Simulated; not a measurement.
(1) Predict a relaxed structure of Ge(NCO)H3 (CH₃GeNO), charge 0, singlet, at r2SCAN-D4/def2-SVP.

## Answers

(1) 
Cartesian coordinates in Å:
```
Ge 0.950 -0.354 0.371
N -0.543 0.492 -0.234
C -1.658 0.661 -0.651
O -2.738 0.879 -1.060
H 0.554 -1.217 1.574
H 1.931 0.747 0.773
H 1.503 -1.209 -0.773
```
Point group Cs (tolerance 0.1 Å). This is one stationary point.

Timing: the r2SCAN-D4/def2-SVP relaxation behind this (7 atoms in its input) took 10 s (wall time) on 4 threads of Intel Xeon Platinum 8581C. The host was shared, so the time is rough. The program was a development build.
